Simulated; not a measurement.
**Nudged elastic band run: FGeH$_{5}$**

Input file:

```yaml
crystal:
  periodic: [false, false, false]
  atoms:
    - { symbol: Ge, position_ang: [0.265442, -1.3e-05, -0.122892] }
    - { symbol: H, position_ang: [0.193969, -5.6e-05, 1.42486] }
    - { symbol: H, position_ang: [1.754775, 6.0e-06, -0.516974] }
    - { symbol: H, position_ang: [-0.421233, 1.264599, -0.658751] }
    - { symbol: H, position_ang: [-0.421229, -1.264596, -0.658825] }
    - { symbol: F, position_ang: [-2.522403, -0.000133, 1.387076] }
    - { symbol: H, position_ang: [-1.73562, 0.000192, 1.878605] }
basis:
  gaussian: { orbitals: def2-SVP }
hamiltonian:
  xc: b3lyp
neb:
  order_check: false
  images: 7
  f_tol: 0.05
  max_iterations: 60
  final_atoms:
    - { symbol: Ge, position_ang: [-0.10799055, -1.494e-05, -0.84818803] }
    - { symbol: H, position_ang: [-1.00315623, 4.099e-05, 3.68665035] }
    - { symbol: H, position_ang: [1.33404675, 4.07e-06, -0.3109557] }
    - { symbol: H, position_ang: [-0.43682772, 1.27806343, -1.63872114] }
    - { symbol: H, position_ang: [-0.43680727, -1.27812057, -1.63868557] }
    - { symbol: F, position_ang: [-1.16551265, -3.88e-06, 0.55510598] }
    - { symbol: H, position_ang: [-1.07005134, 2.99e-05, 2.92789311] }
  initial_path:
    images:
      - { positions_ang: [[0.265442, -1.3e-05, -0.122892], [0.193969, -5.6e-05, 1.42486], [1.754775, 6.0e-06, -0.516974], [-0.421233, 1.264599, -0.658751], [-0.421229, -1.264596, -0.658825], [-2.522403, -0.000133, 1.387076], [-1.73562, 0.000192, 1.878605]] }
      - { positions_ang: [[0.20180618, -9.72e-06, -0.08920875], [0.13474114, -3.835e-05, 1.5464145], [1.68771614, 6.4e-06, -0.50341392], [-0.49197224, 1.26464686, -0.62527524], [-0.49196443, -1.26464939, -0.62532578], [-2.36306169, -0.00010221, 1.18596805], [-1.56356409, 0.0001454, 1.84394015]] }
      - { positions_ang: [[0.13817036, -6.45e-06, -0.0555255], [0.07551327, -2.069e-05, 1.66796899], [1.62065728, 6.81e-06, -0.48985384], [-0.56271148, 1.26469472, -0.59179949], [-0.56269985, -1.26470278, -0.59182656], [-2.20372039, -7.142e-05, 0.9848601], [-1.39150818, 9.881e-05, 1.80927529]] }
      - { positions_ang: [[0.07453454, -3.17e-06, -0.02184225], [0.01628541, -3.04e-06, 1.78952349], [1.55359841, 7.21e-06, -0.47629376], [-0.63345072, 1.26474259, -0.55832373], [-0.63343528, -1.26475616, -0.55832734], [-2.04437908, -4.064e-05, 0.78375215], [-1.21945228, 5.221e-05, 1.77461044]] }
      - { positions_ang: [[0.01089871, 1.1e-07, 0.011841], [-0.04294245, 1.461e-05, 1.91107798], [1.48653955, 7.62e-06, -0.46273368], [-0.70418997, 1.26479045, -0.52484798], [-0.7041707, -1.26480955, -0.52482812], [-1.88503778, -9.85e-06, 0.58264421], [-1.04739637, 5.62e-06, 1.73994559]] }
      - { positions_ang: [[-0.0188236, -3.65e-06, -0.20316626], [-0.28299589, 2.12e-05, 2.35497108], [1.44841635, 6.73e-06, -0.42478919], [-0.6373494, 1.26810869, -0.80331627], [-0.63732984, -1.26813731, -0.80329248], [-1.7051565, -8.36e-06, 0.57575965], [-1.05306011, 1.169e-05, 2.03693247]] }
      - { positions_ang: [[-0.04854592, -7.42e-06, -0.41817352], [-0.52304934, 2.78e-05, 2.79886417], [1.41029315, 5.85e-06, -0.38684469], [-0.57050884, 1.27142694, -1.08178456], [-0.57048898, -1.27146506, -1.08175684], [-1.52527521, -6.86e-06, 0.56887509], [-1.05872385, 1.776e-05, 2.33391935]] }
      - { positions_ang: [[-0.07826823, -1.118e-05, -0.63318077], [-0.76310278, 3.439e-05, 3.24275726], [1.37216995, 4.96e-06, -0.3489002], [-0.50366828, 1.27474518, -1.36025285], [-0.50364813, -1.27479282, -1.36022121], [-1.34539393, -5.37e-06, 0.56199054], [-1.06438759, 2.383e-05, 2.63090623]] }
      - { positions_ang: [[-0.10799055, -1.494e-05, -0.84818803], [-1.00315623, 4.099e-05, 3.68665035], [1.33404675, 4.07e-06, -0.3109557], [-0.43682772, 1.27806343, -1.63872114], [-0.43680727, -1.27812057, -1.63868557], [-1.16551265, -3.88e-06, 0.55510598], [-1.07005134, 2.99e-05, 2.92789311]] }
```

Command:

```bash
$ dft run input.yaml --threads 1 --pin off --max-ram 2048MiB --backend cpu --events-out ev --progress --plain --runs-dir out
```

Output, in part (warnings, iteration lines, the closing report on the highest movable image, with atoms numbered from 0):

```
NEB end point (image 0): max|allowed force component| = 4.911e-3 eV/Å (the criterion of neb.relax_end_points is 1.000e-2)
NEB end point (image 8): max|allowed force component| = 1.656e-2 eV/Å (the criterion of neb.relax_end_points is 1.000e-2)
NEB iter   1: max|band force component| = 4.171e0 eV/Å  barrier→ = 3.0763 eV  barrier← = 3.4683 eV  Δτ_max = 0.2000 Å  (200 SCF iters)
NEB iter   2: max|band force component| = 2.656e0 eV/Å  barrier→ = 2.0633 eV  barrier← = 2.4553 eV  Δτ_max = 0.2000 Å  (189 SCF iters)
NEB iter   3: max|band force component| = 2.528e0 eV/Å  barrier→ = 1.5699 eV  barrier← = 1.9619 eV  Δτ_max = 0.2000 Å  (184 SCF iters)
NEB iter   4: max|band force component| = 3.010e0 eV/Å  barrier→ = 1.8893 eV  barrier← = 2.2814 eV  Δτ_max = 0.2000 Å  (182 SCF iters)
NEB iter   5: max|band force component| = 2.325e0 eV/Å  barrier→ = 1.7217 eV  barrier← = 2.1138 eV  Δτ_max = 0.1227 Å  (180 SCF iters)
NEB iter   6: max|band force component| = 1.304e0 eV/Å  barrier→ = 1.2985 eV  barrier← = 1.6906 eV  Δτ_max = 0.0839 Å  (169 SCF iters)
NEB iter   7: max|band force component| = 1.599e0 eV/Å  barrier→ = 1.3630 eV  barrier← = 1.7551 eV  Δτ_max = 0.0417 Å  (167 SCF iters)
NEB iter   8: max|band force component| = 1.126e0 eV/Å  barrier→ = 1.3279 eV  barrier← = 1.7199 eV  CI = image 2  Δτ_max = 0.0853 Å  (158 SCF iters)
NEB iter   9: max|band force component| = 7.913e-1 eV/Å  barrier→ = 1.5302 eV  barrier← = 1.9222 eV  CI = image 2  Δτ_max = 0.1725 Å  (159 SCF iters)
NEB iter  10: max|band force component| = 8.938e-1 eV/Å  barrier→ = 1.6667 eV  barrier← = 2.0588 eV  CI = image 2  Δτ_max = 0.0830 Å  (162 SCF iters)
NEB iter  11: max|band force component| = 3.382e-1 eV/Å  barrier→ = 1.6366 eV  barrier← = 2.0287 eV  CI = image 2  Δτ_max = 0.0398 Å  (145 SCF iters)
NEB iter  12: max|band force component| = 1.506e-1 eV/Å  barrier→ = 1.6330 eV  barrier← = 2.0251 eV  CI = image 2  Δτ_max = 0.0131 Å  (140 SCF iters)
NEB iter  13: max|band force component| = 5.940e-2 eV/Å  barrier→ = 1.6323 eV  barrier← = 2.0244 eV  CI = image 2  Δτ_max = 0.0070 Å  (133 SCF iters)
NEB iter  14: max|band force component| = 7.913e-2 eV/Å  barrier→ = 1.6321 eV  barrier← = 2.0241 eV  CI = image 2  Δτ_max = 0.0034 Å  (122 SCF iters)
NEB iter  15: max|band force component| = 3.475e-2 eV/Å  barrier→ = 1.6319 eV  barrier← = 2.0240 eV  CI = image 2  Δτ_max = 0.0000 Å  (283 SCF iters)
Total energy: -59306.51629192 eV, -2179.4742743275 hartree
Atom 0 at    -0.192236    -0.000017    -0.106271 Å, force     0.008966    -0.001014    -0.004692 eV/Å
Atom 1 at     0.016632     0.000726     1.764633 Å, force    -0.007509     0.000781    -0.009403 eV/Å
Atom 2 at     1.361619    -0.000455    -0.021240 Å, force     0.005314     0.000249    -0.002286 eV/Å
Atom 3 at    -0.604581     1.315264    -0.780352 Å, force     0.000511    -0.001215     0.003737 eV/Å
Atom 4 at    -0.604763    -1.314909    -0.781059 Å, force     0.000397     0.001395     0.003221 eV/Å
Atom 5 at    -1.934920    -0.000920     0.967101 Å, force    -0.032969     0.000437    -0.011082 eV/Å
Atom 6 at    -0.928050     0.000311     1.690287 Å, force     0.025290    -0.000634     0.020505 eV/Å
Dipole moment:     0.305731     0.000324    -0.135024 e Å
```

The forces met the threshold. Neighbouring images differ by up to 1.3 eV, so the band resolves the path poorly. A vibrational analysis at the climbing image gives 2 clearly imaginary modes (1216i, 174i cm⁻¹): a point of higher order. A lower path may pass nearby, or the ends, which weren't checked, may share the extra mode. The orbitals stay closed-shell, which can raise the energy where a bond breaks towards radicals; this wasn't checked here.

Final band (atoms are numbered from 1 in the order of the input):

```tsv
image	path coordinate (Å)	energy (kJ/mol)	Ge1–H2 (Å)	F6–H7 (Å)	Ge1–F6 (Å)
0	0.00	0.0	1.55	0.93	3.17
1	0.74	29.6	1.59	0.95	2.59
2	1.49	157.5	1.88	1.24	2.05
3	2.09	63.7	2.30	1.66	1.82
4	2.70	-5.8	2.79	1.92	1.77
5	3.31	-31.5	3.35	2.18	1.76
6	3.91	-36.6	3.89	2.34	1.76
7	4.52	-37.5	4.30	2.37	1.76
8	5.12	-37.8	4.62	2.37	1.76
```

Run time: 3 min on 1 thread of Arm Neoverse V2, on a shared host, peak memory 0.14 GiB.
